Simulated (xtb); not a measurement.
xtb input (GFN1-xTB):

```bash
xtb mol.xyz --gfn 1 --opt tight --chrg 0 --uhf 0
```
mol.xyz:
```
3

O     -1.36687604     0.55831406    -0.03290379
Se     0.00828182    -0.28161326     0.00618097
O      1.33167830     0.63854228     0.00663467
```

End of the output:

```
         :::::::::::::::::::::::::::::::::::::::::::::::::::::
         ::                     SUMMARY                     ::
         :::::::::::::::::::::::::::::::::::::::::::::::::::::
         :: total energy             -12.623572583887 Eh    ::
         :: gradient norm              0.000035020923 Eh/a0 ::
         :: HOMO-LUMO gap              2.895196512998 eV    ::
         ::.................................................::
         :: SCC energy               -12.652647261282 Eh    ::
         :: -> electrostatic           0.075586020289 Eh    ::
         :: repulsion energy           0.029603272620 Eh    ::
         :: dispersion energy         -0.000528595224 Eh    ::
         :: halogen bond corr.         0.000000000000 Eh    ::
         :: add. restraining           0.000000000000 Eh    ::
         :: total charge               0.000000000000 e     ::
         :::::::::::::::::::::::::::::::::::::::::::::::::::::

           -------------------------------------------------
          |                Property Printout                |
           -------------------------------------------------

    * Orbital Energies and Occupations

         #    Occupation            Energy/Eh            Energy/eV
      -------------------------------------------------------------
         1        2.0000           -1.1004150             -29.9438
         2        2.0000           -0.8399059             -22.8550
         3        2.0000           -0.7906207             -21.5139
         4        2.0000           -0.6611562             -17.9910
         5        2.0000           -0.6519191             -17.7396
         6        2.0000           -0.6453114             -17.5598
         7        2.0000           -0.5936313             -16.1535
         8        2.0000           -0.5787330             -15.7481
         9        2.0000           -0.5473862             -14.8951 (HOMO)
        10                         -0.4409897             -11.9999 (LUMO)
        11                         -0.3030423              -8.2462
        12                         -0.2653056              -7.2193
        13                         -0.1542058              -4.1962
        14                         -0.0793683              -2.1597
        15                         -0.0742702              -2.0210
        16                          0.2940300               8.0010
        17                          1.0996285              29.9224
      -------------------------------------------------------------
                  HL-Gap            0.1063965 Eh            2.8952 eV
             Fermi-level           -0.4941879 Eh          -13.4475 eV

  Mulliken/CM5 charges         n(s)   n(p)   n(d)
     1O    -0.32389 -0.39683   1.736  4.588  0.000
     2Se    0.64778  0.79367   1.899  2.799  0.654
     3O    -0.32389 -0.39683   1.736  4.588  0.000

Wiberg/Mayer (AO) data.
largest (>0.10) Wiberg bond orders for each atom

 ---------------------------------------------------------------------------
     #   Z sym  total        # sym  WBO       # sym  WBO       # sym  WBO
 ---------------------------------------------------------------------------
     1   8 O    2.282 --     2 Se   2.034     3 O    0.249
     2  34 Se   4.067 --     3 O    2.034     1 O    2.034
     3   8 O    2.282 --     2 Se   2.034     1 O    0.249
 ---------------------------------------------------------------------------

Topologies differ in total number of bonds
Writing topology from bond orders to xtbtopo.mol

 dipole moment from electron density (au)
     X       Y       Z
   0.0457  -1.5541   0.0341  total (Debye):    3.953

           -------------------------------------------------
          |                Geometry Summary                 |
           -------------------------------------------------

      molecular mass/u    :      110.9581984
   center of mass at/Å    :        0.0002049      -0.0069660       0.0001529
Note: The following floating-point exceptions are signalling: IEEE_DENORMAL
normal termination of xtb
  moments of inertia/u·Å² :        0.1551583E+02   0.5809358E+02   0.7360941E+02
rotational constants/cm⁻¹ :        0.1086480E+01   0.2901806E+00   0.2290146E+00

 * 2 selected distances

     #   Z          #   Z                                           value/Å
     1   8 O        2  34 Se                                      1.5801530 (max)
     2  34 Se       3   8 O                                       1.5801530 (min)

 * 1 distinct bonds (by element types)

   Z      Z             #   av. dist./Å        max./Å        min./Å
   8 O   34 Se          2     1.5801530     1.5801530     1.5801530

optimized geometry written to: xtbopt.xyz

           -------------------------------------------------
          | TOTAL ENERGY              -12.623572583887 Eh   |
          | GRADIENT NORM               0.000035020923 Eh/α |
          | HOMO-LUMO GAP               2.895196512998 eV   |
           -------------------------------------------------

------------------------------------------------------------------------
------------------------------------------------------------------------
 total:
 SCF:
 ANC optimizer:
```
